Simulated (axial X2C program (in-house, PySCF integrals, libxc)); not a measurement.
# FmOH⁺: a free-ion multiplet in an axial field

Computed with an in-house all-electron X2C program for linear molecules (integrals from PySCF): two-component X2C with atomic mean-field Coulomb and Gaunt terms, basis Fm dyall-v3z, O dyall-v3z, H dyall-v3z (cores contracted in-house). Orbitals come from Hartree–Fock averaged over the configuration Fm f12 s0; CI then distributes these electrons over the f, s shells of Fm. The speed of light was multiplied by 1.3, so these are model numbers.

Fm–O–H held linear, bonds 2.075 and 0.950 Å (the second held).

Q: Which level do Hund's rules give for f12, how many Ω levels does it split into, and what is its Landé factor?

A: S = 1, L = 5, J = 6 (3H6). It gives Ω = 0 to 6, 7 levels. gJ = 3/2 + [S(S+1) − L(L+1)]/[2J(J+1)] = 1.167, so g∥ = 2gJΩ.

The computed levels compare thus:

```tsv
Ω	energy (cm⁻¹)	g∥ computed	2gJΩ
0	0	0.00	0.00
1	49	2.36	2.33
2	205	4.72	4.67
3	495	7.07	7.00
4	952	9.41	9.33
5	1633	11.72	11.67
6	2620	13.98	14.00
```

The 7 lowest levels are just these Ω; they span 2620 cm⁻¹, the lowest has Ω = 0, and the next level lies at 5382 cm⁻¹. Departures of g∥ from 2gJΩ come from intermediate coupling and from mixing with the higher-lying level J − 1 of the term. The computed g∥ is the magnitude of 2⟨Lz + ge Sz⟩.

Dynamic correlation is missing, so gaps between terms are too wide and other configurations may lie lower; the lowest level listed is that of this model, not necessarily the ground state. At most 4 roots were kept for each Ω > 0 (twice that for Ω = 0) within 2.2 eV of the lowest, so higher up levels can be missing between those listed; levels with Ω > 0 are doubly degenerate and listed once, Ω = 0 levels singly. States that fill the shells left empty in the average are placed too high. The molecule was held linear; bending was not examined.

Cost: the calculation behind this (3 atoms in its input) took 2.1 s of wall time on one thread of Arm Neoverse V2. The host was shared with other jobs, which can slow a run.
